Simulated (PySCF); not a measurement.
Input for PySCF:
```python
from pyscf import gto, scf, mcscf
import numpy

mol = gto.M(
    atom='''
Si   -1.20920000    0.12370000    0.01790000
Ge    1.10930000   -0.11160000   -0.01550000
H    -1.79110000   -0.70670000    1.07280000
H    -1.57980000    1.51780000    0.26520000
H    -1.78100000   -0.28920000   -1.26450000
H     1.61290000   -1.42810000   -0.52970000
H     1.84820000    0.88280000   -0.86240000
H     1.79070000    0.01130000    1.31620000
''',
    basis='sto-3g',
    spin=2,
    verbose=4,
)

mf = scf.ROHF(mol)
mf.kernel()
mc = mcscf.CASSCF(mf, 4, 2)
mc.fix_spin_(ss=2.0)
mc.kernel()
occ = numpy.linalg.eigvalsh(mc.fcisolver.make_rdm1(mc.ci, mc.ncas, mc.nelecas))[::-1]
ss = mc.fcisolver.spin_square(mc.ci, mc.ncas, mc.nelecas)[0]
print('natural occupations', occ.round(4), ' <S^2>', round(ss, 4))
```

Q: Give the SCF-reference Mulliken (on the basis functions themselves) charges in atom order at the level CASSCF(2,4)/STO-3G (PySCF).

A: Si1 0.46, Ge2 0.35, H3 -0.15, H4 -0.15, H5 -0.15, H6 -0.12, H7 -0.12, H8 -0.12

Q: Estimate the natural occupations of the active orbitals that CASSCF(2,4)/STO-3G returns for this input.

A: 1.00, 1.00, 0.00, 0.00

Q: Estimate the total energy that CASSCF(2,4)/STO-3G returns for this input.

A: -2340.4926 Eh

These values are for a triplet, an excited state of germylsilane, whose ground state is a closed-shell singlet. The CASSCF stopped after one macro-iteration on the ROHF solution, so its energy and occupations hold practically no correlation. Other starting active orbitals may lead to a lower CASSCF solution.
